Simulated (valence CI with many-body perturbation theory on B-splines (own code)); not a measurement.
# Forbidden lines of Ac82+

Calculated by valence CI with perturbative core correlation (CI+MBPT): five valence electrons over a frozen Dirac-Fock core [He], a basis of 11 s, 11 p, 10 d, 8 f, 5 g, 2 h functions for each j, with the one-electron correlation potential Σ1, the two-electron term Σ2, the three-electron term Σ3, Breit, model QED; selected CI, second order for the rest, scaled by the run's own slope (own B-spline code, finite nucleus).

The last digits are not significant, and no measured levels were compared; by estimate large intervals hold to a few tenths of a per cent, small ones and those within an open d or f shell to about a per cent. Among the levels kept, up to 8600 cm⁻¹ of a level comes from second order outside the variational space, and about a tenth of that is noise between levels of different J, which matters for small intervals.

Lines 51 to 100 of 120 in falling wavelength, among levels below 21617 eV, chosen from the decays that carry over 1 % of a level's rate. Wavelengths and rates use the calculated energies. Electric multipoles are in the length gauge, E1 and E2 with the static RPA response of the core. Weak lines are less certain than strong ones. Lines between different terms over intervals too small for the method are left out, as are lines whose strength nearly cancels.

Levels are named by their leading jj configuration (3d3/2^4 stands for four electrons in 3d with j = 3/2), which in mixed levels can hold well under half, so a name can repeat and another be missing. Letters in brackets count levels of one name in rising energy.

```tsv
λ vac (nm)	Upper	Lower	Type	A (s⁻¹)	Branch %
0.08973	(2s^2 2p3/2^2 3p3/2) J=7/2	(2s^2 2p3/2^3) J=3/2	E2	1.70e+12	6.8
0.08973	(2s^2 2p1/2 2p3/2 3p3/2) J=1/2 [a]	(2s^2 2p1/2 2p3/2^2) J=5/2	E2	8.36e+11	4.8
0.08973	(2s^2 2p3/2^2 3p3/2) J=5/2	(2s^2 2p3/2^3) J=3/2	E2	1.78e+12	6.8
0.08972	(2s^2 2p3/2^2 3p3/2) J=1/2	(2s^2 2p3/2^3) J=3/2	E2	1.65e+12	6.0
0.08971	(2s^2 2p1/2^2 3p3/2) J=3/2	(2s^2 2p1/2^2 2p3/2) J=3/2	E2	4.32e+12	29.1
0.08970	(2s^2 2p1/2 2p3/2 3p3/2) J=3/2 [a]	(2s^2 2p1/2 2p3/2^2) J=5/2	E2	2.25e+12	12.6
0.08967	(2s^2 2p1/2 2p3/2 3p3/2) J=7/2	(2s^2 2p1/2 2p3/2^2) J=5/2	E2	3.09e+12	17.5
0.08962	(2s^2 2p1/2 2p3/2 3p3/2) J=5/2 [a]	(2s^2 2p1/2 2p3/2^2) J=3/2	E2	2.72e+12	17.5
0.08959	(2s^2 2p1/2 2p3/2 3p3/2) J=1/2 [a]	(2s^2 2p1/2 2p3/2^2) J=3/2	E2	2.70e+12	15.5
0.08956	(2s^2 2p1/2 2p3/2 3p3/2) J=3/2 [a]	(2s^2 2p1/2 2p3/2^2) J=3/2	E2	9.98e+11	5.6
0.08953	(2s^2 2p1/2 2p3/2 3p3/2) J=7/2	(2s^2 2p1/2 2p3/2^2) J=3/2	E2	3.49e+11	2.0
0.08948	(2s^2 2p1/2 2p3/2 3p3/2) J=3/2 [b]	(2s^2 2p1/2 2p3/2^2) J=5/2	E2	1.55e+11	1.1
0.08930	(2s^2 2p3/2^2 3p3/2) J=3/2 [a]	(2s^2 2p3/2^3) J=3/2	E2	5.69e+12	18.2
0.08922	(2s^2 2p1/2 2p3/2 3p3/2) J=1/2 [b]	(2s^2 2p1/2 2p3/2^2) J=5/2	E2	5.81e+12	24.2
0.08908	(2s^2 2p1/2 2p3/2 3p3/2) J=1/2 [b]	(2s^2 2p1/2 2p3/2^2) J=3/2	E2	2.90e+12	12.1
0.08907	(2s^2 2p3/2^2 3p3/2) J=3/2 [b]	(2s^2 2p3/2^3) J=3/2	E2	4.14e+11	1.6
0.08895	(2s 2p1/2^2 2p3/2 3p3/2) J=1/2 [b]	(2s 2p1/2^2 2p3/2^2) J=5/2	E2	1.56e+12	1.1
0.08769	(2s 2p1/2^2 2p3/2 3d5/2) J=9/2	(2s 2p1/2^2 2p3/2^2) J=5/2	M2	3.43e+11	51.2
0.08769	(2s 2p1/2^2 2p3/2 3d5/2) J=9/2	(2s 2p1/2^2 2p3/2^2) J=5/2	E3	2.22e+10	3.3
0.08745	(2s^2 2p3/2^2 3d5/2) J=7/2	(2s^2 2p3/2^3) J=3/2	M2	5.03e+11	1.5
0.08737	(2s^2 2p1/2 2p3/2 3d5/2) J=9/2	(2s^2 2p1/2 2p3/2^2) J=5/2	M2	3.43e+11	47.7
0.08737	(2s^2 2p1/2 2p3/2 3d5/2) J=9/2	(2s^2 2p1/2 2p3/2^2) J=5/2	E3	2.27e+10	3.2
0.07238	(2s 2p1/2 2p3/2^2 3p3/2) J=7/2 [a]	(2s 2p1/2^2 2p3/2^2) J=5/2	E2	1.50e+12	1.7
0.07226	(2s^2 2p3/2^2 3d5/2) J=9/2	(2s 2p1/2^2 2p3/2^2) J=5/2	E2	5.47e+11	5.3
0.07224	(2s 2p1/2 2p3/2^2 3p3/2) J=1/2 [b]	(2s 2p1/2^2 2p3/2^2) J=3/2	E2	3.12e+12	2.0
0.07216	(2s^2 2p1/2 2p3/2 3p3/2) J=5/2 [a]	(2s^2 2p1/2^2 2p3/2) J=3/2	E2	9.54e+11	6.2
0.07216	(2s^2 2p1/2 2p3/2 3p3/2) J=5/2 [a]	(2s^2 2p1/2^2 2p3/2) J=3/2	M1	1.99e+11	1.3
0.07215	(2s 2p1/2 2p3/2^2 3p3/2) J=9/2	(2s 2p1/2^2 2p3/2^2) J=5/2	E2	4.20e+12	16.3
0.07214	(2s^2 2p1/2 2p3/2 3p3/2) J=1/2 [a]	(2s^2 2p1/2^2 2p3/2) J=3/2	E2	2.06e+12	11.8
0.07212	(2s^2 2p1/2 2p3/2 3p3/2) J=3/2 [a]	(2s^2 2p1/2^2 2p3/2) J=3/2	E2	3.99e+12	22.4
0.07211	(2s 2p1/2 2p3/2^2 3p3/2) J=5/2 [e]	(2s 2p1/2^2 2p3/2^2) J=1/2	E2	2.55e+12	1.1
0.07210	(2s^2 2p1/2 2p3/2 3p3/2) J=7/2	(2s^2 2p1/2^2 2p3/2) J=3/2	E2	4.43e+12	25.1
0.07197	(2s^2 2p1/2 2p3/2 3p3/2) J=3/2 [b]	(2s^2 2p1/2^2 2p3/2) J=3/2	E2	3.37e+11	2.4
0.07197	(2s^2 2p1/2 2p3/2 3p3/2) J=3/2 [b]	(2s^2 2p1/2^2 2p3/2) J=3/2	M1	2.23e+11	1.6
0.07194	(2s^2 2p1/2 2p3/2 3p3/2) J=5/2 [b]	(2s^2 2p1/2^2 2p3/2) J=3/2	E2	3.46e+12	20.2
0.07190	(2s^2 2p3/2^2 3p3/2) J=3/2 [a]	(2s^2 2p1/2 2p3/2^2) J=1/2	E2	7.24e+11	2.3
0.07187	(2s^2 2p3/2^2 3p3/2) J=7/2	(2s^2 2p1/2 2p3/2^2) J=5/2	E2	2.02e+12	8.1
0.07187	(2s^2 2p3/2^2 3p3/2) J=5/2	(2s^2 2p1/2 2p3/2^2) J=5/2	E2	3.50e+12	13.4
0.07187	(2s^2 2p3/2^2 3p3/2) J=1/2	(2s^2 2p1/2 2p3/2^2) J=5/2	E2	5.12e+12	18.7
0.07180	(2s^2 2p1/2 2p3/2 3p3/2) J=1/2 [b]	(2s^2 2p1/2^2 2p3/2) J=3/2	E2	2.21e+12	9.2
0.07178	(2s^2 2p3/2^2 3p3/2) J=7/2	(2s^2 2p1/2 2p3/2^2) J=3/2	E2	3.57e+12	14.4
0.07178	(2s^2 2p3/2^2 3p3/2) J=5/2	(2s^2 2p1/2 2p3/2^2) J=3/2	E2	1.97e+12	7.5
0.07175	(2s^2 2p3/2^2 3p3/2) J=3/2 [b]	(2s^2 2p1/2 2p3/2^2) J=1/2	E2	4.77e+12	18.4
0.07160	(2s^2 2p3/2^2 3p3/2) J=3/2 [a]	(2s^2 2p1/2 2p3/2^2) J=5/2	E2	3.96e+12	12.6
0.07151	(2s^2 2p3/2^2 3p3/2) J=3/2 [a]	(2s^2 2p1/2 2p3/2^2) J=3/2	E2	7.42e+11	2.4
0.07145	(2s^2 2p3/2^2 3p3/2) J=3/2 [b]	(2s^2 2p1/2 2p3/2^2) J=5/2	E2	6.06e+11	2.3
0.07060	(2s^2 2p1/2 2p3/2 3d5/2) J=9/2	(2s^2 2p1/2^2 2p3/2) J=3/2	E3	6.53e+10	9.1
0.07042	(2s^2 2p3/2^2 3d5/2) J=9/2	(2s^2 2p1/2 2p3/2^2) J=5/2	M2	3.29e+11	3.2
0.06992	(2s 2p1/2^2 2p3/2 3d3/2) J=5/2 [a]	(2s^2 2p1/2^2 2p3/2) J=3/2	E2	1.38e+13	3.8
0.06988	(2s 2p1/2^2 2p3/2 3d3/2) J=7/2	(2s^2 2p1/2^2 2p3/2) J=3/2	E2	2.30e+13	17.6
```

The run behind this took 2.4 min on one thread of Arm Neoverse V1. The host was shared with other jobs.
